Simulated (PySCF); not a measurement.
C3H5FO, SMILES C=C(F)OC.

Geometry optimised at r2SCAN-D4/def2-SVP. The geometry has at least one imaginary mode, so it is a saddle point at that level. The values are those of a single conformer.

All values below come from PySCF with PBE/def2-TZVP.

The total energy is -292.14615 hartree, the point group is Cs and the highest occupied level is -5.33 eV. The lowest empty level comes out as -0.03 eV, the orbital gap is 5.30 eV and the dipole moment is 1.56 D. The quadrupole, principal values (traceless, Buckingham form, about the centre of nuclear charge) comes out as -2.75, -2.69, 5.45 D·Å and the mean static polarisability is 44.5 bohr³ (6.60 Å³). The polarisability, principal values is 32.6, 38.5, 62.5 bohr³.
